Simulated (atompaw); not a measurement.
**Pseudopotential generation for boron: PAW (atompaw), LDA (PW92), scalar-relativistic.**

- Element: B (Z = 5)
- Generator: atompaw 4.2.0.5
- Type: PAW
- Functional: LDA (PW92)
- Relativity: scalar-relativistic
- Frozen core: [He]
- Valence charge: 3
- Reference configuration: 2s2 2p0 (charge +1)
- Partial waves: 2s (bound): rc 3.00 bohr; 2s channel at 1 Ry: rc 3.00 bohr; 2p (bound, empty): rc 3.00 bohr; 2p channel at -0.45 Ry: rc 3.00 bohr
- Local potential: vpsmatchnc scheme with l = 2 at 0 Ry, radius 2.45 bohr
- Core correction: smooth core density matched at 2.70 bohr
- Augmentation charge: besselshape compensation charge, radius 2.95 bohr; PAW radius 3.00 bohr; waves and projectors: custom rrkj vanderbiltortho

All-electron outer shells of the reference configuration (LDA (PW92), scalar-relativistic, ld1.x):

```tsv
shell	level (eV)	outermost node (bohr)	outermost maximum (bohr)
2s	-19.41	0.46	1.44
2p	-13.46	–	1.39
```

Does this generation succeed?

No. atompaw 4.2.0.5 stopped with "atompaw: The overlap operator has at least one negative eigenvalue!": the overlap operator built from these waves and projectors is not positive definite.

The atompaw run behind this lasted 0.24 s of wall time on one thread (processor not recorded).
